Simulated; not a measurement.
Someone proposes this structure and relaxes it. [NbO2Cl2]−, start shape: square planar, trans Cl/O, Cl/O.

```xyz
5

Nb    -0.1151    -0.1151     0.0000
Cl     2.4791    -0.1151     0.0000
Cl    -0.1151     2.4791     0.0000
O     -2.1338    -0.1151     0.0000
O     -0.1151    -2.1338     0.0000
```
Charge -1, spin multiplicity 1.

Method: PBE0-D3(BJ)/def2-TZVPD with def2 ECPs, restricted as run.

After 6 energy evaluations the energy has fallen by 71.0 kcal/mol and the intended bonds are there, in a shape that is four-coordinate with largest angles of 170° and 170°, trans Cl/O, Cl/O. The end point (C2v): first-order saddle, 179i cm⁻¹. The lowest imaginary mode moves mainly O4, O5. The symmetry of the start probably held the run here.
Displaced along the imaginary mode, the structure relaxes by a further 62.2 kcal/mol and now the bonds are those of the previous point, in a shape that is tetrahedral (now against before: Cl–Nb 2.39 against 2.55 Å; sorted bond angles differing by up to 60°). The end point (C2v): minimum.

Final geometry:
```xyz
5

Nb    -0.0965    -0.0965     0.0000
Cl     2.0393    -0.2998     1.0547
Cl    -0.2998     2.0393    -1.0547
O     -1.3499    -0.2932     1.1718
O     -0.2932    -1.3499    -1.1718
```

Bonds are judged by distance (1.2 times the sum of covalent radii, 1.32 for bridging hydrogen, 1.5 where pieces are held stiffly; atoms across a flat four-ring of two O, N, S or halogen bridges, and doubly bridged s-block atoms, are not joined).
